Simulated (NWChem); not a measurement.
System: AlH$_{2}$SClF$_{2}$; SMILES of its parts S.[F][Al]([F])[Cl]

Parts of the log:

```
             Northwest Computational Chemistry Package (NWChem) 7.3.0
             --------------------------------------------------------

                             Geometry "geometry" -> ""
                             -------------------------

 Output coordinates in angstroms (scale by  1.889725989 to convert to a.u.)

  No.       Tag          Charge          X              Y              Z
 ---- ---------------- ---------- -------------- -------------- --------------
    1 Al                  13.0000     0.60429400     0.26618100    -0.01315900
    2 F                    9.0000     1.42387500     0.08902200    -1.44265700
    3 F                    9.0000     1.42796200    -0.11864100     1.37539900
    4 Cl                  17.0000    -0.89280800     1.75527200     0.12833400
    5 S                   16.0000    -0.83050400    -1.78009000    -0.19291500
    6 H                    1.0000     0.12303000    -2.70672300     0.04372700
    7 H                    1.0000    -1.30463800    -1.81198900     1.07022700

 Effective nuclear repulsion energy (a.u.)     354.3726028958

                                 NWChem DFT Module
                                 -----------------

 Summary of "ao basis" -> "ao basis" (spherical)
 ------------------------------------------------------------------------------
       Tag                 Description            Shells   Functions and Types
 ---------------- ------------------------------  ------  ---------------------
 Al                         def2-svp                 8       18   4s3p1d
 F                          def2-svp                 6       14   3s2p1d
 Cl                         def2-svp                 8       18   4s3p1d
 S                          def2-svp                 8       18   4s3p1d
 H                          def2-svp                 3        5   2s1p

            General Information
            -------------------
          SCF calculation type: DFT
          Wavefunction type:  closed shell.
          No. of atoms     :     7
          No. of electrons :    66
           Alpha electrons :    33
            Beta electrons :    33
          Charge           :     0
          Spin multiplicity:     1
          Use of symmetry is: off; symmetry adaption is: off
          Maximum number of iterations: 150
          AO basis - number of functions:    92
                     number of shells:    42
          Convergence on energy requested:  1.00D-06
          Convergence on density requested:  1.00D-05
          Convergence on gradient requested:  5.00D-04

              XC Information
              --------------
                         B3LYP Method XC Potential
                     Hartree-Fock (Exact) Exchange  0.200
                        Slater Exchange Functional  0.800 local
                    Becke 1988 Exchange Functional  0.720 non-local
              Lee-Yang-Parr Correlation Functional  0.810
                  VWN I RPA Correlation Functional  0.190 local

             Grid Information
             ----------------
          Grid used for XC integration:  medium
          Radial quadrature: Mura-Knowles
          Angular quadrature: Lebedev.
          Tag              B.-S. Rad. Rad. Pts. Rad. Cut. Ang. Pts.
          ---              ---------- --------- --------- ---------
          Al                  1.25       88           9.0       590
          F                   0.50       49          11.0       434
          Cl                  1.00       88          12.0       590
          S                   1.00       88          10.0       590
          H                   0.35       45          11.0       434
          Grid pruning is: on
          Number of quadrature shells:   452
          Spatial weights used:  Erf1

      Superposition of Atomic Density Guess
      -------------------------------------

 Sum of atomic energies:       -1298.04583561

      Non-variational initial energy
      ------------------------------

 Total energy =   -1298.680068
 1-e energy   =   -2506.486225
 2-e energy   =     853.433555
 HOMO         =      -0.371138
 LUMO         =       0.008064

     ---------------------------------------------
      Total Density - Mulliken Population Analysis
     ---------------------------------------------

    Atom       Charge   Shell Charges
 -----------   ------   -------------------------------------------------------
    1 Al  13    11.51   2.00  1.99  0.57  0.05  5.93  0.48  0.24  0.25
    2 F    9     9.68   1.99  1.15  0.79  3.57  2.17  0.00
    3 F    9     9.68   1.99  1.15  0.79  3.57  2.18  0.00
    4 Cl  17    17.49   2.00  1.99  1.23  0.72  5.94  2.18  3.43  0.01
    5 S   16    16.08   2.00  1.99  1.17  0.62  5.94  1.71  2.63  0.03
    6 H    1     0.78   0.57  0.19  0.03
    7 H    1     0.78   0.57  0.18  0.03

   convergence    iter        energy       DeltaE   RMS-Dens  Diis-err
 ---------------- ----- ----------------- --------- --------- ---------
 d= 0,ls=0.0,diis     1  -1301.3635402173 -1.66D+03  1.86D-02  1.14D+00
 d= 0,ls=0.0,diis     2  -1301.2808727860  8.27D-02  9.73D-03  2.49D+00
 d= 0,ls=0.0,diis     3  -1301.4917968114 -2.11D-01  1.46D-03  2.44D-02
 d= 0,ls=0.0,diis     4  -1301.4937734482 -1.98D-03  5.97D-04  3.41D-03
 d= 0,ls=0.0,diis     5  -1301.4942398157 -4.66D-04  1.17D-04  1.22D-04
  Resetting Diis
 d= 0,ls=0.0,diis     6  -1301.4942558068 -1.60D-05  2.20D-05  8.21D-06
 d= 0,ls=0.0,diis     7  -1301.4942565893 -7.82D-07  1.74D-05  1.72D-06
 d= 0,ls=0.0,diis     8  -1301.4942563880  2.01D-07  1.04D-05  4.24D-06
 d= 0,ls=0.0,diis     9  -1301.4942567342 -3.46D-07  8.90D-07  7.63D-09

         Total DFT energy =    -1301.494256734191
      One electron energy =    -2509.884196334528
           Coulomb energy =      948.508231539566
    Exchange-Corr. energy =      -94.490894835021
 Nuclear repulsion energy =      354.372602895792

 Numeric. integr. density =       66.000004728506

                       DFT Final Molecular Orbital Analysis
                       ------------------------------------

 Vector   31  Occ=2.000000D+00  E=-3.484917D-01
              MO Center= -3.8D-01, -3.9D-01, -1.1D-03, r^2= 4.8D+00
   Bfn.  Coefficient  Atom+Function         Bfn.  Coefficient  Atom+Function
  ----- ------------  ---------------      ----- ------------  ---------------
    75     -0.305609  5 S  px                76     -0.304570  5 S  py
    57      0.281656  4 Cl px                37      0.228850  3 F  py
    72     -0.227976  5 S  px                73     -0.225973  5 S  py
    54      0.218228  4 Cl px                23      0.194803  2 F  py
    40     -0.158155  3 F  py                77     -0.155931  5 S  pz

 Vector   32  Occ=2.000000D+00  E=-3.130583D-01
              MO Center= -8.1D-01,  1.5D+00,  1.1D-01, r^2= 1.9D+00
   Bfn.  Coefficient  Atom+Function         Bfn.  Coefficient  Atom+Function
  ----- ------------  ---------------      ----- ------------  ---------------
    58      0.459774  4 Cl py                57      0.416915  4 Cl px
    55      0.336532  4 Cl py                54      0.304630  4 Cl px
    52      0.197225  4 Cl py                51      0.178390  4 Cl px
    75      0.109247  5 S  px                76      0.108790  5 S  py
    73      0.095571  5 S  py                11      0.068845  1 Al px

 Vector   33  Occ=2.000000D+00  E=-3.101395D-01
              MO Center= -7.5D-01,  1.6D+00,  1.2D-01, r^2= 1.6D+00
   Bfn.  Coefficient  Atom+Function         Bfn.  Coefficient  Atom+Function
  ----- ------------  ---------------      ----- ------------  ---------------
    59      0.621967  4 Cl pz                56      0.458691  4 Cl pz
    53      0.267936  4 Cl pz                13      0.080798  1 Al pz
    36     -0.081122  3 F  px                22      0.079848  2 F  px
    37      0.066056  3 F  py                23     -0.057190  2 F  py
    39      0.057079  3 F  px                25     -0.056733  2 F  px

[...]

                     NWChem Electrostatic Potential Fit Module
                     -----------------------------------------

 Atom parameters

 Number of atoms is                                    7
 Number of basis functions is                         92

 Grid parameters

 Maximum number of grid points is                  36706
 Number of grid points is                          36705
 Grid range                                     0.300000 nm
 Grid spacing                                   0.020000 nm
 Probe radius                                   0.070000 nm
 Atom radius factor                             1.000000

 Atomic radii

    1    0.100000
    9    0.128000
   13    0.195000
   16    0.174000
   17    0.169000
 FASTESP  F
  using M.O. file = ./job.movecs

    Atom              Coordinates                           Charge

                                                  ESP

    1 Al    0.060429    0.026618   -0.001316    0.996484
    2 F     0.142388    0.008902   -0.144266   -0.429541
    3 F     0.142796   -0.011864    0.137540   -0.470911
    4 Cl   -0.089281    0.175527    0.012833   -0.347955
    5 S    -0.083050   -0.178009   -0.019292   -0.144249
    6 H     0.012303   -0.270672    0.004373    0.210275
    7 H    -0.130464   -0.181199    0.107023    0.185897
                                            ------------
                                                0.000000

 Dipole moment                                  2.066980

 Quadrupole moment Qxx                         -3.843999
                   Qyy                         13.047983
                   Qzz                         -9.203984

 RMS deviation kJ/mol                           0.064717

 RRMS %                                        15.837525
```

Level: B3LYP/def2-SVP. The geometry was optimised at B3LYP/6-31G* (spherical d).

Write an input that gives this output.

One answer among several that fit: the input that was run:
```
start job
memory heap 200 mb stack 900 mb global 1100 mb
geometry units angstroms noautosym nocenter noautoz
  Al     0.604294     0.266181    -0.013159
  F      1.423875     0.089022    -1.442657
  F      1.427962    -0.118641     1.375399
  Cl    -0.892808     1.755272     0.128334
  S     -0.830504    -1.780090    -0.192915
  H      0.123030    -2.706723     0.043727
  H     -1.304638    -1.811989     1.070227
end
basis spherical
  * library def2-svp
end
dft
  xc b3lyp
  iterations 150
  mulliken
end
task dft energy
esp
  recalculate
  probe 0.07
  range 0.3
  factor 1.0
  spacing 0.02
end
task esp
```
